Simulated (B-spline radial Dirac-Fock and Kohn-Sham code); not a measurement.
Method: multi-electron Dirac-Fock with separately optimised hole states, Breit and Lamb-shift corrections added in first order. Computed with an atomic code on a B-spline grid. Free neutral atoms.

Question: Order these X-ray lines by photon energy, lowest first.
A. Np Lβ2
B. Ac Lα1
C. Cm Lα2
D. Eu Lβ15
E. Nd Lγ4
F. Au Lγ6

Answer: D (6831.8 eV), E (7111.7 eV), B (12649.1 eV), F (13729.8 eV), C (14742.7 eV), A (16834.5 eV).
